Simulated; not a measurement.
Reactions of C₄H₅F (`CC1(F)C=C1`).

Isolated molecules relaxed with PBE0-D4/def2-TZVP; ΔE leaves out vibrations. CCSD(T)/CBS adds triple-zeta CCSD(T) − MP2 to the extrapolated MP2 energy (def2 sets, frozen cores). This one scheme is used for every species. For Br outer-core shells are correlated without core-valence functions, which leaves a few kJ/mol of doubt a bond. Scalar relativity is left out up to krypton. Each species was taken in one conformer, which may not be the lowest.

```csv
reaction,CCSD(T)/CBS(def2) (kJ/mol)
`CC1(F)C=C1` + HBr → `FC1(Br)C=C1` + CH₄,23
`CC1(F)C=C1` → `CC1=CC1F`,-7
`CC1(F)C=C1` + H₂O → `OC1(F)C=C1` + CH₄,25
`CC1(F)C=C1` + H₂ → `CC1C=C1` + H–F,-63
`CC1(F)C=C1` → `CCC#CF`,?
```

Problem. Fill in the missing values. (Best estimate.)

Solution. Computed: `CC1(F)C=C1` → `CCC#CF`: +19.9 kJ/mol.

Largest T1 diagnostic: 0.011, for `CCC#CF`.

Wall-clock times of runs on species here: PBE0-D4/def2-TZVP vibrational analysis (11 runs), 0.15 s to 3.5 min each. They ran on 2 to 4 threads of various AMD EPYC and Arm Neoverse processors (where recorded). Some shared hosts; development build.
